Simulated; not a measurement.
Coupled-cluster diagnostics for closo-1,2-C2B3 (C2H5B3).

Geometry of the singlet (r2SCAN-D4/def2-SVP):

```
atom   x (Å)   y (Å)   z (Å)
  B1   0.188   0.073   1.059
  B2   0.825   0.901  -0.273
  B3  -0.833   0.572  -0.376
  C4   0.461  -0.558  -0.522
  C5  -0.782  -0.816   0.273
  H6   0.931  -1.340  -1.128
  H7   0.578   0.065   2.190
  H8  -1.367  -1.725   0.373
  H9   1.676   1.662  -0.614
 H10  -1.677   1.166  -0.981
```

Correlated methods freeze 5 core orbitals. Another isomer (singlet) lies 1.50 eV lower at PBE0-D4/def2-TZVP; other spin states weren't run for this one.

**Question.** Estimate the CCSD(T) correlation energy, the shares of MP2 and (T), T1 and the reference's ⟨S²⟩ for: charge 0, singlet, own geometry in def2-TZVP; and the rough time on 2 threads of Arm Neoverse V1 on a shared host.

**Answer.** 
| state | basis | correlation (eV) | MP2 share (%) | (T) share (%) | T1 | ⟨S²⟩ (pure) | wall time |
| --- | --- | --- | --- | --- | --- | --- | --- |
| charge 0, singlet, own geometry | def2-TZVP | -18.959 | 90.9 | 5.1 | 0.013 | 0.00 (0.00) | 49 s |
Customary marks for T1 are 0.02 (closed shells), 0.045 (open shells) and about 0.05 (3d metals). T1 stays under 0.02 throughout.
